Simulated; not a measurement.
Spin polarisation of the 6d1 shell in neutral actinium. Start: [Rn] 6d(up 0.5, down 0.5) 7s2; electrons of 6d are moved from spin down to spin up, other shells keep equal spins. Calculated with a radial shooting solver on a logarithmic mesh with Libxc functionals: scalar-relativistic Kohn-Sham, r2SCAN, spin-polarised, spherical densities, finite nucleus; meta-GGA in the generalised Kohn-Sham scheme; Fermi nuclear charge, rms radius of each element as measured or else 0.836 A^(1/3) + 0.57 fm.

| moment (Bohr magnetons) | E - E(0) (eV) | e(6d up) (eV) | e(6d down) (eV) | 7s down minus up (eV) | 6p down minus up (eV) | 6s down minus up (eV) |
|---|---|---|---|---|---|---|
| 0 | 0.000 | -2.131 | -2.131 | 0.000 | 0.000 | 0.000 |
| 0.25 | -0.011 | -2.216 | -2.039 | 0.104 | 0.089 | 0.024 |
| 0.5 | -0.044 | -2.295 | -1.940 | 0.212 | 0.178 | 0.048 |
| 0.75 | -0.100 | -2.367 | -1.842 | 0.329 | 0.268 | 0.072 |
| 1 | -0.175 | -2.433 | -1.764 | 0.454 | 0.358 | 0.096 |

At moment 1 the spin-polarisation energy is -0.175 eV and the 6d exchange splitting 0.669 eV, that is 0.669 eV per Bohr magneton; E = -I m^2/4 would give I = 0.699 eV.

Timing: 5 timed runs behind this took 0.35 to 0.37 s of wall time each (median 0.37 s), on one thread (processor not recorded).
